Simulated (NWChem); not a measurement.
System: BH2OClF2; SMILES of its parts FB(F)Cl.O

Output (shortened):

```
             Northwest Computational Chemistry Package (NWChem) 7.3.0
             --------------------------------------------------------

 C1  symmetry detected

                             Geometry "geometry" -> ""
                             -------------------------

 Output coordinates in angstroms (scale by  1.889725989 to convert to a.u.)

  No.       Tag          Charge          X              Y              Z
 ---- ---------------- ---------- -------------- -------------- --------------
    1 B                    5.0000     0.27042972     0.23719642     0.00075963
    2 F                    9.0000     0.74433530     0.75823564     1.15432235
    3 F                    9.0000     0.75789940     0.76416561    -1.14393567
    4 Cl                  17.0000    -0.07035193    -1.53494905    -0.00302987
    5 O                    8.0000    -1.36526291     1.00454045    -0.01143066
    6 H                    1.0000    -1.34552744     1.63190732    -0.75759248
    7 H                    1.0000    -1.40864741     1.53830960     0.80326729

 Effective nuclear repulsion energy (a.u.)     231.1696300274

                                 NWChem DFT Module
                                 -----------------

 Summary of "ao basis" -> "ao basis" (spherical)
 ------------------------------------------------------------------------------
       Tag                 Description            Shells   Functions and Types
 ---------------- ------------------------------  ------  ---------------------
 B                          def2-svp                 6       14   3s2p1d
 F                          def2-svp                 6       14   3s2p1d
 Cl                         def2-svp                 8       18   4s3p1d
 O                          def2-svp                 6       14   3s2p1d
 H                          def2-svp                 3        5   2s1p

            General Information
            -------------------
          SCF calculation type: DFT
          Wavefunction type:  closed shell.
          No. of atoms     :     7
          No. of electrons :    50
           Alpha electrons :    25
            Beta electrons :    25
          Charge           :     0
          Spin multiplicity:     1
          Use of symmetry is: off; symmetry adaption is: off
          Maximum number of iterations: 150
          AO basis - number of functions:    84
                     number of shells:    38
          Convergence on energy requested:  1.00D-06
          Convergence on density requested:  1.00D-05
          Convergence on gradient requested:  5.00D-04

              XC Information
              --------------
                         B3LYP Method XC Potential
                     Hartree-Fock (Exact) Exchange  0.200
                        Slater Exchange Functional  0.800 local
                    Becke 1988 Exchange Functional  0.720 non-local
              Lee-Yang-Parr Correlation Functional  0.810
                  VWN I RPA Correlation Functional  0.190 local

             Grid Information
             ----------------
          Grid used for XC integration:  medium
          Radial quadrature: Mura-Knowles
          Angular quadrature: Lebedev.
          Tag              B.-S. Rad. Rad. Pts. Rad. Cut. Ang. Pts.
          ---              ---------- --------- --------- ---------
          B                   0.85       49           8.0       434
          F                   0.50       49           8.0       434
          Cl                  1.00       88          10.0       590
          O                   0.60       49           8.0       434
          H                   0.35       45           9.0       434
          Grid pruning is: on
          Number of quadrature shells:   374
          Spatial weights used:  Erf1

      Superposition of Atomic Density Guess
      -------------------------------------

 Sum of atomic energies:        -758.10224848

      Non-variational initial energy
      ------------------------------

 Total energy =    -759.324089
 1-e energy   =   -1509.588143
 2-e energy   =     519.094424
 HOMO         =      -0.440460
 LUMO         =       0.077661

     ---------------------------------------------
      Total Density - Mulliken Population Analysis
     ---------------------------------------------

    Atom       Charge   Shell Charges
 -----------   ------   -------------------------------------------------------
    1 B    5     4.05   1.99  0.66  0.05  0.93  0.22  0.21
    2 F    9     9.42   1.99  1.15  0.73  3.52  2.03  0.00
    3 F    9     9.42   1.99  1.15  0.73  3.52  2.03  0.00
    4 Cl  17    17.37   2.00  1.99  1.22  0.71  5.94  2.17  3.32  0.01
    5 O    8     8.44   1.99  1.08  0.59  2.96  1.82  0.00
    6 H    1     0.65   0.52  0.08  0.06
    7 H    1     0.65   0.52  0.08  0.06

   convergence    iter        energy       DeltaE   RMS-Dens  Diis-err
 ---------------- ----- ----------------- --------- --------- ---------
 d= 0,ls=0.0,diis     1   -760.8684330085 -9.92D+02  1.55D-02  9.67D-01
 d= 0,ls=0.0,diis     2   -760.8607058922  7.73D-03  7.54D-03  1.33D+00
 d= 0,ls=0.0,diis     3   -760.9746313969 -1.14D-01  1.09D-03  2.84D-02
 d= 0,ls=0.0,diis     4   -760.9764404645 -1.81D-03  5.05D-04  4.11D-03
 d= 0,ls=0.0,diis     5   -760.9767947995 -3.54D-04  1.21D-04  4.30D-04
  Resetting Diis
 d= 0,ls=0.0,diis     6   -760.9768345819 -3.98D-05  3.30D-05  1.32D-05
 d= 0,ls=0.0,diis     7   -760.9768359704 -1.39D-06  1.46D-05  7.70D-07
 d= 0,ls=0.0,diis     8   -760.9768359133  5.70D-08  7.90D-06  1.37D-06

         Total DFT energy =     -760.976835913338
      One electron energy =    -1512.976950845561
           Coulomb energy =      583.520628566617
    Exchange-Corr. energy =      -62.690143661798
 Nuclear repulsion energy =      231.169630027405

 Numeric. integr. density =       50.000001717043

                       DFT Final Molecular Orbital Analysis
                       ------------------------------------

 Vector   23  Occ=2.000000D+00  E=-3.672405D-01
              MO Center=  8.5D-02, -5.4D-01,  4.3D-04, r^2= 2.9D+00
   Bfn.  Coefficient  Atom+Function         Bfn.  Coefficient  Atom+Function
  ----- ------------  ---------------      ----- ------------  ---------------
    54      0.425095  4 Cl py                51      0.349209  4 Cl py
    19     -0.276421  2 F  py                33     -0.275238  3 F  py
    48      0.204965  4 Cl py                 5      0.201736  1 B  py
    64     -0.189998  5 O  px                22      0.176990  2 F  py
    36      0.176146  3 F  py                67     -0.139089  5 O  px

 Vector   24  Occ=2.000000D+00  E=-3.009767D-01
              MO Center= -6.1D-02, -1.4D+00, -3.4D-03, r^2= 1.4D+00
   Bfn.  Coefficient  Atom+Function         Bfn.  Coefficient  Atom+Function
  ----- ------------  ---------------      ----- ------------  ---------------
    53      0.615593  4 Cl px                50      0.462178  4 Cl px
    47      0.268603  4 Cl px                54     -0.106662  4 Cl py
    63      0.087666  5 O  s                 65     -0.086937  5 O  py
    51     -0.079182  4 Cl py                 7      0.062208  1 B  px
    33     -0.060758  3 F  py                19     -0.053327  2 F  py

 Vector   25  Occ=2.000000D+00  E=-2.963631D-01
              MO Center= -2.3D-02, -1.4D+00, -1.3D-03, r^2= 1.5D+00
   Bfn.  Coefficient  Atom+Function         Bfn.  Coefficient  Atom+Function
  ----- ------------  ---------------      ----- ------------  ---------------
    55      0.619970  4 Cl pz                52      0.470471  4 Cl pz
    49      0.272570  4 Cl pz                19     -0.119193  2 F  py
    33      0.115003  3 F  py                22      0.083954  2 F  py
    36     -0.080813  3 F  py                 9      0.076213  1 B  pz
    32      0.044372  3 F  px                18     -0.041628  2 F  px

 Vector   26  Occ=0.000000D+00  E=-8.034558D-03
              MO Center= -1.4D+00,  1.7D+00,  3.4D-02, r^2= 3.0D+00
   Bfn.  Coefficient  Atom+Function         Bfn.  Coefficient  Atom+Function
  ----- ------------  ---------------      ----- ------------  ---------------
    63      0.898774  5 O  s                 76     -0.812162  6 H  s
    81     -0.815134  7 H  s                 68      0.319188  5 O  py
    65      0.237970  5 O  py                62      0.214222  5 O  s
    75     -0.158593  6 H  s                 80     -0.157669  7 H  s
    61      0.112817  5 O  s                  7     -0.091625  1 B  px

 Vector   27  Occ=0.000000D+00  E= 6.608664D-02
              MO Center= -1.4D+00,  1.7D+00,  2.6D-02, r^2= 3.0D+00
   Bfn.  Coefficient  Atom+Function         Bfn.  Coefficient  Atom+Function
  ----- ------------  ---------------      ----- ------------  ---------------
    76      1.233336  6 H  s                 81     -1.231032  7 H  s
    69      0.597579  5 O  pz                66      0.380434  5 O  pz
    80     -0.184893  7 H  s                 75      0.183878  6 H  s
     9      0.070088  1 B  pz                21     -0.043647  2 F  px
    35      0.042800  3 F  px                33      0.037869  3 F  py

 Vector   28  Occ=0.000000D+00  E= 1.128712D-01
              MO Center=  4.6D-01,  9.3D-02,  1.9D-03, r^2= 2.3D+00
   Bfn.  Coefficient  Atom+Function         Bfn.  Coefficient  Atom+Function
  ----- ------------  ---------------      ----- ------------  ---------------
     4      0.704808  1 B  px                 7     -0.655076  1 B  px
     3     -0.462873  1 B  s                  2      0.372937  1 B  s
    53      0.293477  4 Cl px                 5     -0.203392  1 B  py
    31      0.195569  3 F  s                 17      0.193819  2 F  s
    67     -0.191857  5 O  px                21      0.177188  2 F  px

     ---------------------------------------------
      Total Density - Mulliken Population Analysis
     ---------------------------------------------

    Atom       Charge   Shell Charges
 -----------   ------   -------------------------------------------------------
    1 B    5     4.80   1.98  0.72 -0.01  1.46  0.39  0.27
    2 F    9     9.15   1.99  1.13  0.73  3.38  1.92  0.01
    3 F    9     9.15   1.99  1.13  0.73  3.38  1.92  0.01
    4 Cl  17    17.17   2.00  1.98  1.26  0.66  5.93  2.18  3.14  0.02
    5 O    8     8.15   1.99  1.09  0.57  2.90  1.59  0.01
    6 H    1     0.79   0.66  0.06  0.07
    7 H    1     0.79   0.66  0.06  0.07

     -------------------------------------------
      Total Density - Lowdin Population Analysis
     -------------------------------------------

    Atom       Charge   Shell Charges
 -----------   ------   -------------------------------------------------------
    1 B    5     5.40   1.96  0.49  0.24  1.33  0.77  0.61
    2 F    9     9.02   1.98  0.99  0.71  3.23  2.11  0.01
    3 F    9     9.02   1.98  0.99  0.71  3.23  2.11  0.01
    4 Cl  17    16.91   2.00  1.95  1.02  0.75  5.82  2.28  3.06  0.02
    5 O    8     7.91   1.97  0.85  0.55  2.70  1.82  0.02
    6 H    1     0.87   0.54  0.16  0.17
    7 H    1     0.87   0.54  0.16  0.17

     Multipole analysis of the density
     ---------------------------------

     L   x y z        total         alpha         beta         nuclear
     -   - - -        -----         -----         ----         -------
     0   0 0 0     -0.000000    -25.000000    -25.000000     50.000000

     1   1 0 0     -1.195410     -0.597705     -0.597705     -0.000000
     1   0 1 0      1.433261      0.716630      0.716630     -0.000000
     1   0 0 1      0.037916      0.018958      0.018958      0.000000

     2   2 0 0    -24.086196    -64.380784    -64.380784    104.675372
     2   1 1 0     -4.658481      2.823857      2.823857    -10.306196
     2   1 0 1     -0.208943     -0.010322     -0.010322     -0.188298
     2   0 2 0    -21.815924   -124.943902   -124.943902    228.071879
     2   0 1 1      0.000386      0.005043      0.005043     -0.009700
     2   0 0 2    -25.562861    -57.401574    -57.401574     89.240286
```

Level: B3LYP/def2-SVP. Structure relaxed at the B3LYP/6-31G* (spherical d) level.

Q: Write an input that gives this output.

A: Several could match; the one computed here: the input that was run:
```
start job
memory heap 200 mb stack 900 mb global 1100 mb
geometry units angstroms noautoz
  B      0.267506     0.229207     0.003672
  F      0.724953     0.753721     1.162293
  F      0.764932     0.758490    -1.135660
  Cl    -0.062518    -1.544965    -0.002957
  O     -1.372535     0.986657    -0.027806
  H     -1.347996     1.613728    -0.774074
  H     -1.428511     1.520595     0.786013
end
basis spherical
  B library def2-svp
  F library def2-svp
  Cl library def2-svp
  O library def2-svp
  H library def2-svp
end
dft
  xc b3lyp
  iterations 150
  mulliken
end
task dft energy
```
